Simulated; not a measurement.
Born–Oppenheimer molecular dynamics of F$_{3}$H$_{4}$NSi (9 atoms, charge 0, multiplicity 1). It starts at the highest image of a converged band. Of that band: Neighbouring images differ by up to 1.8 eV, so the band resolves the path poorly. A vibrational analysis at the climbing image gives one clearly imaginary mode, 1470i cm⁻¹: a first-order saddle point.

Method: UKS B3LYP-D4/def2-SVP.

* ensemble: NVE (velocity Verlet)
* time step: 0.5 fs
* steps asked: 200
* starting velocities drawn for: 300 K
* seed: 8793

Frames 0.5 fs apart, positions in Å, forces in eV/Å.

Velocities at 50 fs (Å/ps):

```
Si -3.89 10.28 -2.15
H 10.68 -82.52 26.34
F 2.77 -3.71 6.09
F 12.78 -3.54 -4.24
F -11.18 3.34 -5.09
H 38.67 -85.22 44.65
N -3.85 0.97 1.98
H 3.46 -23.13 10.82
H 26.82 -35.24 11.65
```

```xyz
9
Properties=species:S:1:pos:R:3:forces:R:3 time_fs=50 energy_less_start_eV=-1.437 T=1889
Si -0.828 -0.103 -0.221 3.62 1.39 0.38
H 1.477 -4.212 1.547 0.54 0.38 0.35
F -0.384 -1.325 -1.117 -0.52 -0.65 -1.60
F -1.133 -0.844 1.134 -1.07 0.06 1.32
F -2.072 0.756 -0.770 0.27 -0.45 0.15
H 2.044 -3.822 1.921 -0.54 -0.37 -0.36
N 0.759 0.685 -0.010 -1.69 -0.08 0.05
H 1.037 1.292 0.765 -0.41 -0.18 -0.21
H 1.367 0.849 -0.808 -0.20 -0.10 -0.08
9
Properties=species:S:1:pos:R:3:forces:R:3 time_fs=50.5 energy_less_start_eV=-1.411 T=1860
Si -0.830 -0.098 -0.222 3.63 1.21 0.31
H 1.483 -4.253 1.560 0.80 0.54 0.53
F -0.383 -1.327 -1.114 -0.57 -0.52 -1.56
F -1.127 -0.846 1.132 -1.10 0.10 1.32
F -2.078 0.758 -0.772 0.33 -0.48 0.18
H 2.062 -3.865 1.943 -0.80 -0.54 -0.53
N 0.757 0.686 -0.009 -1.65 -0.11 -0.15
H 1.038 1.281 0.770 -0.37 -0.09 -0.13
H 1.380 0.832 -0.802 -0.28 -0.11 0.03
9
Properties=species:S:1:pos:R:3:forces:R:3 time_fs=51 energy_less_start_eV=-1.388 T=1835
Si -0.832 -0.093 -0.223 3.62 1.01 0.24
H 1.491 -4.292 1.575 0.94 0.62 0.62
F -0.382 -1.329 -1.112 -0.61 -0.39 -1.51
F -1.120 -0.848 1.130 -1.14 0.14 1.31
F -2.083 0.760 -0.775 0.40 -0.51 0.21
H 2.079 -3.909 1.964 -0.95 -0.62 -0.62
N 0.755 0.686 -0.008 -1.59 -0.15 -0.37
H 1.039 1.269 0.775 -0.31 0.01 -0.03
H 1.393 0.814 -0.796 -0.37 -0.11 0.14
9
Properties=species:S:1:pos:R:3:forces:R:3 time_fs=51.5 energy_less_start_eV=-1.371 T=1816
Si -0.833 -0.087 -0.224 3.60 0.80 0.18
H 1.501 -4.330 1.592 0.97 0.62 0.64
F -0.380 -1.331 -1.109 -0.66 -0.26 -1.46
F -1.114 -0.850 1.128 -1.17 0.18 1.29
F -2.089 0.761 -0.777 0.46 -0.54 0.25
H 2.094 -3.955 1.983 -0.97 -0.62 -0.64
N 0.752 0.687 -0.007 -1.53 -0.18 -0.58
H 1.038 1.257 0.780 -0.25 0.10 0.08
H 1.404 0.795 -0.790 -0.46 -0.11 0.24
9
Properties=species:S:1:pos:R:3:forces:R:3 time_fs=52 energy_less_start_eV=-1.363 T=1807
Si -0.834 -0.082 -0.225 3.55 0.58 0.13
H 1.513 -4.367 1.610 0.87 0.54 0.57
F -0.379 -1.333 -1.107 -0.70 -0.13 -1.41
F -1.109 -0.851 1.127 -1.19 0.23 1.26
F -2.094 0.763 -0.780 0.54 -0.57 0.28
H 2.106 -4.003 2.001 -0.87 -0.54 -0.57
N 0.749 0.687 -0.006 -1.47 -0.20 -0.76
H 1.037 1.245 0.785 -0.20 0.18 0.17
H 1.415 0.777 -0.783 -0.53 -0.10 0.32
9
Properties=species:S:1:pos:R:3:forces:R:3 time_fs=52.5 energy_less_start_eV=-1.359 T=1802
Si -0.834 -0.076 -0.226 3.48 0.35 0.09
H 1.528 -4.402 1.629 0.64 0.39 0.42
F -0.378 -1.335 -1.105 -0.74 0.00 -1.36
F -1.103 -0.853 1.125 -1.21 0.29 1.23
F -2.099 0.764 -0.782 0.61 -0.60 0.32
H 2.116 -4.051 2.017 -0.64 -0.39 -0.42
N 0.746 0.687 -0.005 -1.40 -0.20 -0.89
H 1.036 1.234 0.790 -0.15 0.24 0.24
H 1.424 0.758 -0.776 -0.58 -0.09 0.37
9
Properties=species:S:1:pos:R:3:forces:R:3 time_fs=53 energy_less_start_eV=-1.354 T=1796
Si -0.835 -0.071 -0.227 3.39 0.11 0.05
H 1.544 -4.436 1.649 0.29 0.18 0.19
F -0.377 -1.337 -1.102 -0.78 0.14 -1.31
F -1.097 -0.855 1.124 -1.23 0.35 1.18
F -2.105 0.765 -0.784 0.69 -0.64 0.36
H 2.124 -4.101 2.032 -0.30 -0.17 -0.19
N 0.743 0.688 -0.005 -1.34 -0.16 -0.95
H 1.034 1.223 0.796 -0.12 0.27 0.27
H 1.432 0.739 -0.768 -0.60 -0.07 0.39
9
Properties=species:S:1:pos:R:3:forces:R:3 time_fs=53.5 energy_less_start_eV=-1.343 T=1784
Si -0.835 -0.065 -0.228 3.28 -0.13 0.02
H 1.561 -4.470 1.670 -0.14 -0.07 -0.09
F -0.376 -1.339 -1.101 -0.82 0.26 -1.26
F -1.092 -0.856 1.123 -1.25 0.41 1.13
F -2.110 0.766 -0.787 0.77 -0.67 0.39
H 2.132 -4.151 2.047 0.14 0.07 0.09
N 0.739 0.688 -0.004 -1.28 -0.10 -0.93
H 1.032 1.213 0.802 -0.10 0.27 0.26
H 1.438 0.720 -0.758 -0.59 -0.05 0.38
9
Properties=species:S:1:pos:R:3:forces:R:3 time_fs=54 energy_less_start_eV=-1.323 T=1762
Si -0.834 -0.060 -0.229 3.15 -0.37 0.00
H 1.577 -4.504 1.690 -0.59 -0.31 -0.39
F -0.376 -1.341 -1.099 -0.85 0.39 -1.22
F -1.087 -0.858 1.122 -1.27 0.47 1.08
F -2.115 0.768 -0.789 0.85 -0.70 0.43
H 2.141 -4.200 2.062 0.59 0.32 0.39
N 0.735 0.688 -0.004 -1.23 0.00 -0.83
H 1.030 1.204 0.810 -0.10 0.24 0.21
H 1.443 0.701 -0.748 -0.55 -0.03 0.33
9
Properties=species:S:1:pos:R:3:forces:R:3 time_fs=54.5 energy_less_start_eV=-1.299 T=1736
Si -0.834 -0.054 -0.230 3.00 -0.62 -0.02
H 1.592 -4.539 1.710 -0.97 -0.50 -0.64
F -0.375 -1.343 -1.097 -0.88 0.51 -1.17
F -1.081 -0.859 1.121 -1.28 0.53 1.02
F -2.120 0.769 -0.791 0.93 -0.73 0.47
H 2.150 -4.249 2.078 0.97 0.50 0.64
N 0.731 0.689 -0.004 -1.17 0.13 -0.67
H 1.027 1.195 0.818 -0.12 0.19 0.13
H 1.447 0.681 -0.737 -0.48 -0.01 0.26
9
Properties=species:S:1:pos:R:3:forces:R:3 time_fs=55 energy_less_start_eV=-1.278 T=1713
Si -0.833 -0.049 -0.231 2.83 -0.87 -0.04
H 1.605 -4.575 1.728 -1.17 -0.57 -0.77
F -0.374 -1.345 -1.096 -0.91 0.62 -1.13
F -1.076 -0.861 1.121 -1.29 0.60 0.95
F -2.125 0.770 -0.794 1.02 -0.76 0.51
H 2.162 -4.297 2.095 1.17 0.58 0.77
N 0.727 0.689 -0.004 -1.12 0.28 -0.47
H 1.024 1.186 0.826 -0.14 0.13 0.02
H 1.450 0.662 -0.726 -0.39 0.00 0.16
9
Properties=species:S:1:pos:R:3:forces:R:3 time_fs=55.5 energy_less_start_eV=-1.266 T=1700
Si -0.832 -0.043 -0.232 2.64 -1.12 -0.05
H 1.615 -4.612 1.744 -1.11 -0.52 -0.73
F -0.374 -1.347 -1.095 -0.93 0.73 -1.09
F -1.072 -0.862 1.120 -1.30 0.67 0.89
F -2.130 0.770 -0.796 1.11 -0.79 0.55
H 2.177 -4.343 2.115 1.11 0.53 0.73
N 0.723 0.689 -0.004 -1.06 0.45 -0.24
H 1.021 1.178 0.834 -0.17 0.06 -0.10
H 1.451 0.643 -0.714 -0.28 0.00 0.05
```

Of the whole run (100 fs, mean temperature of the second half 1793 K): The conserved energy stayed within 0.11 meV per atom of its start (net change 0.041 meV per atom), so the integration is sound. The kinetic energy rose, since the run started high on the potential surface and went downhill. It ends in pieces (F3H2NSi + H2), so much of that is their flight and rotation, not heat. A run of 0.1 ps of so small a system gives no equilibrium averages. The orbitals were unrestricted but ended closed-shell.

The run took 7.2 min on 2 threads of Intel(R) Xeon(R) Platinum 8375C CPU @ 2.90GHz (Ice Lake), on a shared host, peak memory 0.29 GiB.
